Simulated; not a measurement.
One start relaxed at several levels (unnamed code in def2-TZVP with def2 ECPs; PBE unrestricted, r2SCAN unrestricted, B3LYP (VWN5) unrestricted, PBE0 unrestricted): [W(O)2(OH)]+, multiplicity 1.

```xyz
5

W      0.4844    -0.0584     0.5607
O      1.7857    -0.7683    -0.3322
O     -0.3115    -1.1669     1.5909
O     -0.6692     0.7986    -0.5675
H     -1.2894     1.1949    -1.2519
```
Charge +1, spin multiplicity 1.

Bonds are judged by distance (1.2 times the sum of covalent radii, 1.32 for bridging hydrogen, 1.5 where pieces are held stiffly; atoms across a flat four-ring of two O, N, S or halogen bridges, and doubly bridged s-block atoms, are not joined).

| level | first stationary point | lowering from it (kcal/mol) | final structure | point group | O–W bonds (Å) | O–H bonds (Å) | lowest mode (cm⁻¹) | rough cost (core-s, shared machine) |
|---|---|---|---|---|---|---|---|---|
| PBE | minimum | 0.0 | same bonds, pyramidal, angles summing to 315° | C1 (close to Cs) | 1.697 to 1.828 | 0.979 | 45 | 200 |
| r2SCAN | minimum | 0.0 | same bonds, pyramidal, angles summing to 316° | Cs | 1.686 to 1.818 | 0.970 | 55 | 300 |
| B3LYP (VWN5) | minimum | 0.0 | same bonds, pyramidal, angles summing to 318° | Cs | 1.687 to 1.822 | 0.970 | 52 | 300 |
| PBE0 | minimum | 0.0 | same bonds, pyramidal, angles summing to 318° | Cs | 1.675 to 1.810 | 0.967 | 44 | 200 |

No other multiplicity that converged ends lower. At the end point <S²> = 0.00. Spin–orbit coupling is left out, which matters for heavy atoms.
